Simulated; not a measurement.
Kinetic energies: the exact non-interacting value of the Kohn-Sham orbitals and orbital-free approximations, as 100 (|E| - |E exact|)/|E exact|, negative where the magnitude is too small. Species: As [Ar] 3d10 4s2 4p3; Og [Rn] 5f14 6d10 7s2 7p6; Ne [Ne]; K+ [Ar]. Method: non-relativistic Kohn-Sham, LDA (Slater exchange, Perdew-Wang correlation), spin-polarised, spherical densities, point nucleus; computed with a radial shooting solver on a logarithmic mesh with Libxc functionals. Every spin shell is full or empty, so the densities are truly spherical. Functionals are evaluated on that one density, not self-consistently.

functional            As       Og       Ne       K+
exact (hartree)  2230.50  46306.8  127.737  597.020
Thomas-Fermi       -6.09    -4.08    -8.58    -7.00
von Weizsacker    -52.31   -68.96   -29.97   -42.59
TF + vW           +41.59   +26.96   +61.44   +50.41
TF + vW/5          +3.44    +2.13    +5.42    +4.48
LC94               -0.03    +0.03    -0.22    +0.11
revAPBEK           +0.28    +0.15    +0.39    +0.55
Perdew 92          -0.78    -0.62    -0.78    -0.61
Thakkar            -0.52    -0.89    -0.26    -0.17
Pearson            -1.17    -0.74    -2.56    -1.42
LKT               +22.46   +13.74   +36.33   +28.42
PG1               +17.76   +10.67   +29.82   +22.86
DePristo-Kress     -0.13    -0.22    -0.44    +0.04

Time and hardware: 4 timed runs behind this took 0.15 to 0.52 s of wall time each, on one thread (processor not recorded).
